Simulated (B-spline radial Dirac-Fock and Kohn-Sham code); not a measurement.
# The Zr-like isoelectronic sequence (40 electrons), Z = 96 to 110

Method: Dirac-Fock ΔSCF + Breit + QED. Computed with an atomic code on a B-spline grid. Binding energies in eV, tabulated ground configurations ([Kr] 4d4 throughout). Electron correlation is not included.

```csv
ion,3d3/2,3d5/2,4p1/2,outermost level,NIST ionisation energy
Cm⁵⁶⁺,7237.8,7014.7,4143.0,3470.9 (4d),3515 ± 5
Bk⁵⁷⁺,7457.0,7222.6,4284.7,3583.6 (4d),3630 ± 6
Cf⁵⁸⁺,?,?,?,?,?
Es⁵⁹⁺,7905.5,7647.5,4577.6,3814.5 (4d),3866 ± 7
Fm⁶⁰⁺,8134.9,7864.4,4728.8,3932.6 (4d),3986 ± 10
Md⁶¹⁺,8367.8,8084.3,4883.3,4052.6 (4d),4109 ± 12
No⁶²⁺,8604.1,8307.2,5041.2,4174.4 (4d),4234 ± 15
Lr⁶³⁺,8843.9,8533.0,5202.6,4298.0 (4d),4360 ± 19
Rf⁶⁴⁺,9087.2,8761.9,5367.6,4423.5 (4d),4489 ± 24
Db⁶⁵⁺,9333.9,8993.7,5536.1,4550.7 (4d),4620 ± 30
Sg⁶⁶⁺,9584.2,9228.5,5708.5,4679.8 (4d),4750 ± 40
Bh⁶⁷⁺,9837.9,9466.2,5884.6,4810.8 (4d),4890 ± 40
Hs⁶⁸⁺,10095.2,9706.9,6064.8,4943.6 (4d),5020 ± 50
Mt⁶⁹⁺,10356.0,9950.7,6248.9,5078.2 (4d),5160 ± 50
Ds⁷⁰⁺,10620.4,10197.3,6437.3,5214.7 (4d),5300 ± 60
```

Task: Fill in the row of Cf⁵⁸⁺.

Result: 3d3/2 7679.5, 3d5/2 7433.6, 4p1/2 4429.6, outermost 3698.1 (4d), NIST 3747 ± 6 eV.

NIST's values are for the lowest levels; a dash marks a value that is missing or belongs to another shell. Their kind here: theoretical. Where a p, d or f shell is open in either ion the computed value averages over both j values and all terms, while the table refers to the lowest levels; that difference holds spin-orbit splitting (largest in heavy or highly charged ions), term energies where several electrons share open shells, and correlation, and it can reach 10 % or more.
